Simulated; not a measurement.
Total energies of nido-7,8,9,10-C4B7H11 (C₄H₁₁B₇) from the program at r2SCANh-D4/def2-TZVP, gas phase (1 Eh = 27.2114 eV = 2625.5 kJ/mol). The reference geometry is relaxed at PBE-D4/def2-SVP.

| atom | x (Å) | y (Å) | z (Å) |
| --- | --- | --- | --- |
| C1 | 1.447 | 0.149 | 0.697 |
| C2 | 0.253 | 0.541 | -1.451 |
| B3 | -1.014 | -1.067 | 0.372 |
| B4 | -0.108 | -1.120 | -1.145 |
| B5 | 0.740 | -1.376 | 0.397 |
| B6 | -1.226 | 0.670 | 0.799 |
| C7 | 1.341 | -0.256 | -0.774 |
| B8 | 0.041 | -0.259 | 1.588 |
| C9 | -0.394 | 1.498 | -0.449 |
| B10 | 0.416 | 1.378 | 0.955 |
| B11 | -1.334 | 0.143 | -0.894 |
| H12 | 2.427 | 0.072 | 1.185 |
| H13 | 0.356 | 0.825 | -2.506 |
| H14 | -1.816 | -1.924 | 0.652 |
| H15 | -0.137 | -1.921 | -2.043 |
| H16 | 1.331 | -2.401 | 0.626 |
| H17 | -2.204 | 1.152 | 1.317 |
| H18 | 2.235 | -0.553 | -1.337 |
| H19 | 0.112 | -0.545 | 2.758 |
| H20 | -0.807 | 2.442 | -0.828 |
| H21 | 0.625 | 2.301 | 1.706 |
| H22 | -2.285 | 0.250 | -1.625 |

```
                state   geometry  energy (Eh)
     charge 0 singlet  reference   -333.00110
     charge 1 doublet  reference   -332.66594
    charge -1 doublet  reference   -332.95748
free C atom (triplet)          –    -37.83336
free B atom (doublet)          –    -24.63761
free H atom (doublet)          –     -0.49990
```

(1) Work out the vertical ionisation energy to the doublet.

(2) Work out the vertical electron affinity, to the doublet.

(3) Give the fundamental gap IE − EA, the Mulliken electronegativity (IE + EA)/2 and the hardness (IE − EA)/2.

(4) What is the binding energy per atom against free atoms?

(1) E(charge 1 doublet) − E(charge 0 singlet) = -332.66594 − (-333.00110) = 0.33516 Eh = 9.12 eV. For comparison, −ε of the highest occupied level is 7.01 eV at this level, 2.11 eV less.

(2) E(charge 0 singlet) − E(charge -1 doublet) = -333.00110 − (-332.95748) = -0.04362 Eh = -1.19 eV; negative, so the extra electron isn't bound. The basis lacks diffuse functions, which makes affinities too small.

(3) From the values in Eh: IE − EA = 0.33516 − (-0.04362) = 0.37878 Eh = 10.31 eV; (IE + EA)/2 = 3.97 eV; (IE − EA)/2 = 5.15 eV. The HOMO–LUMO gap of the same run is 6.79 eV, 3.52 eV smaller than the fundamental gap.

(4) Atoms: 4 × (-37.83336) + 7 × (-24.63761) + 11 × (-0.49990) = -329.29561 Eh. Binding: -329.29561 − (-333.00110) = 3.70549 Eh = 100.83 eV, or 4.58 eV for each of 22 atoms (no zero-point energy, no counterpoise term).

At r2SCANh-D4/def2-TZVP the highest occupied level of the charge -1 doublet lies above zero (up to 2.47 eV). By energy differences it is unbound by 1.19 eV (vertical, to the charge 0 singlet, at r2SCANh-D4/def2-TZVP) and held by the finite basis.

Run times: 3 timed runs behind this (r2SCANh-D4/def2-TZVP single point; inputs of 22 atoms) took 23 to 45 s of wall time each, on 4 threads of Intel Xeon at 2.8 GHz. Launch command: `dft run in.yaml --threads 4 --pin off --events-out ev --progress --plain --max-ram 6963MiB`. The hosts were shared with other jobs. The program was a development build.
